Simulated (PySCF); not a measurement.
Atomic charges by several schemes

Compound: C₆H₁₁NOSi₂.
SMILES with atom numbers: `[CH:1]#[C:2][C:3]#[C:4][Si@@H:5]([O:6][CH2:7][CH3:8])[SiH2:9][NH2:10]` (hydrogens: H11 on C1; H12 on Si5; H13, H14 on C7; H15, H16, H17 on C8; H18, H19 on Si9; H20, H21 on N10)

Structure used (GFN2-xTB), in Å, numbered top down from 1:
```xyz
21
C6H11NOSi2 angstrom
C      5.2792    0.6424    1.2703
C      4.1106    0.3572    1.1910
C      2.7930    0.0414    1.0904
C      1.6135   -0.2378    1.0111
Si    -0.1651   -0.7113    0.7590
O     -0.9525    0.4358   -0.0882
C     -1.1195    1.7914    0.2097
C     -2.1219    2.4090   -0.7532
Si    -0.3407   -2.5592   -0.5798
N     -1.9397   -2.6105   -1.2220
H      6.2965    0.8858    1.3414
H     -0.6788   -0.7371    2.1434
H     -1.4700    1.9014    1.2433
H     -0.1494    2.2977    0.1291
H     -1.7710    2.2989   -1.7764
H     -2.2473    3.4653   -0.5314
H     -3.0834    1.9095   -0.6594
H      0.7194   -2.6312   -1.6062
H     -0.2222   -3.7937    0.2042
H     -2.3399   -1.7548   -1.5723
H     -2.2196   -3.3834   -1.8046
```

Density: PBE0/pcSseg-1 (PySCF); schemes: Mulliken, IAO, Hirshfeld and ESP-fitted. One conformer (not necessarily the lowest) at the GFN2-xTB geometry, without solvent, vibrations or thermal averaging.

Do the Mulliken, IAO, Hirshfeld and ESP-fitted schemes agree on where the charge is lowest?

The schemes don't all agree: Mulliken O6 (-0.647); IAO N10 (-0.838); Hirshfeld N10 (-0.319); ESP-fitted N10 (-1.002).

For which atoms does the sign change between the 4 schemes (beyond +0.03 e in one, beyond −0.03 e in another)?

C2 and C7. Atomic charges aren't observables, and each scheme defines them in its own way.

Tabulate the Mulliken, IAO, Hirshfeld and ESP-fitted charges.

In e:

| atom | environment | Mulliken | IAO | Hirshfeld | ESP-fitted |
| --- | --- | --- | --- | --- | --- |
| C1 | terminal alkyne carbon | -0.429 | -0.188 | -0.068 | -0.363 |
| C2 | alkyne carbon | +0.230 | -0.027 | -0.034 | +0.032 |
| C3 | alkyne carbon | +0.211 | -0.020 | -0.029 | +0.108 |
| C4 | alkyne carbon | -0.422 | -0.327 | -0.137 | -0.331 |
| Si5 | oxygen-bound silicon | +0.743 | +0.862 | +0.345 | +0.354 |
| O6 | silyl ether oxygen | -0.647 | -0.644 | -0.217 | -0.314 |
| C7 | sp3 carbon bound to oxygen | +0.031 | -0.036 | +0.014 | +0.285 |
| C8 | methyl carbon | -0.277 | -0.424 | -0.122 | -0.474 |
| Si9 | SiH2 silicon | +0.455 | +0.620 | +0.283 | +0.543 |
| N10 | silicon-bound nitrogen | -0.631 | -0.838 | -0.319 | -1.002 |
| H11 | alkyne hydrogen | +0.059 | +0.213 | +0.101 | +0.305 |
| H12 | Si–H hydrogen | -0.090 | -0.134 | -0.079 | -0.065 |
| H13 | methylene hydrogen | +0.106 | +0.123 | +0.038 | +0.016 |
| H14 | methylene hydrogen | +0.116 | +0.131 | +0.037 | +0.025 |
| H15 | methyl hydrogen | +0.118 | +0.148 | +0.043 | +0.124 |
| H16 | methyl hydrogen | +0.111 | +0.146 | +0.048 | +0.123 |
| H17 | methyl hydrogen | +0.116 | +0.146 | +0.042 | +0.130 |
| H18 | Si–H hydrogen | -0.098 | -0.146 | -0.091 | -0.141 |
| H19 | Si–H hydrogen | -0.097 | -0.129 | -0.087 | -0.114 |
| H20 | N–H hydrogen | +0.198 | +0.263 | +0.112 | +0.349 |
| H21 | N–H hydrogen | +0.196 | +0.263 | +0.120 | +0.409 |

Mean size of the charges over all atoms: IAO 0.277 e, ESP-fitted 0.267 e, Mulliken 0.256 e, Hirshfeld 0.113 e. Each set sums to the total charge, 0, to within 0.001 e. The IAO scheme projects the occupied orbitals on a minimal set of polarised atomic orbitals and counts the electrons in each atom's part of it.

Sum the charges by element, for elements with more than one atom.

| element | atoms | Mulliken | IAO | Hirshfeld | ESP-fitted |
| --- | --- | --- | --- | --- | --- |
| C | 6 | -0.656 | -1.022 | -0.375 | -0.742 |
| Si | 2 | +1.198 | +1.482 | +0.628 | +0.897 |
| H | 11 | +0.738 | +1.022 | +0.283 | +1.162 |

How many electrons does the Mulliken scheme count on C2?

Z − q = 6 − (+0.230) = 5.770.

These values come from a run that also computed NMR shieldings. Time: 2.1 min (grids of density and orbitals included); peak memory 1.1 GiB. Hardware: Arm Neoverse N1, one thread, on a shared host.
